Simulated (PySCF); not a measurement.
# Structure elucidation problem

Molecular formula: C6H10NP. Simulated spectra:

¹H NMR (400 MHz, computed): δ 7.88 (m, 1H), 7.11 (m, 1H), 4.00 (q, 2H), 2.61 (m, 3H), 1.39 (t, 3H).

¹³C{¹H} NMR (computed): δ 159.1 (CH), 152.9 (C), 131.1 (CH), 50.3 (CH2), 21.5 (CH3), 18.1 (CH3).

PySCF 2.14 calculation with shielding tensors at PBE0/pcSseg-1 (GIAO) and geometry: GFN2-xTB; one conformer, no solvent, non-relativistic Hamiltonian, fast rotation and ring inversion assumed for equivalent nuclei.

Chemical shifts δ = σref − σ; TMS for ¹H, ¹³C, all at this level.

**Question.** Which candidate is it?
A. C=CC1=C(C)P1NC
B. CCc1pccn1C
C. CCn1cpc(C)c1
D. CC(C)n1ccpc1
E. CCc1cn(C)cp1

**Answer.** C. 

1. 6 carbon signals for 6 carbons: no two carbons are equivalent.
2. Carbon types of the structure: 1 × C, 2 × CH, 1 × CH2, 2 × CH3, which accounts for all hydrogens.
3. δC 159.1, 131.1: aromatic CH next to a ring nitrogen.
4. δC 152.9: substituted aromatic carbon.
5. δC 21.5: methyl carbon; saturated and bonded to C and H only.
6. δC 18.1: methyl carbon on an aromatic ring; a saturated carbon with 1 carbon neighbour and no heteroatom attached.
7. δH 2.61: hydrogen on a methyl carbon on an aromatic ring; benzylic-type position, deshielded by the ring.

The others: CCc1pccn1C has carbons computed at 179.6, 134.7, 134.0, 36.4, 27.7, 22.3; CC(C)n1ccpc1 would give 5 carbon signals, not 6; CCc1cn(C)cp1 has carbons computed at 163.3, 160.0, 130.9, 40.4, 28.1, 25.5; C=CC1=C(C)P1NC has carbons computed at 158.5, 130.9, 130.3, 130.1, 33.8, 15.0, with a different DEPT pattern.

Splittings by ³¹P in the carbon and heteronuclear signals aren't shown, as no couplings were computed. Shifts are as computed. Against solution values, carbons near 30 ppm lie about +3 ppm off and those near 130 ppm about +5 ppm. Of 1211 compounds with measured shifts, 218 miss one by over three times the rms of a fit or turn the order of signals round; such compounds aren't used in these exercises. No couplings were computed; multiplicities are counted from neighbouring protons, with m where these are inequivalent, close in shift, in a saturated or five-membered ring or joined by F or P, and br s for small geminal =CH2 splittings.

Time and hardware: 5 timed runs behind this (PBE0/pcSseg-1 NMR shielding; inputs of 18 atoms) took 32 to 99 s of wall time each (median 84 s), on one thread of Arm Neoverse V1 or Arm Neoverse V2 (where recorded). Some hosts were shared with other jobs.
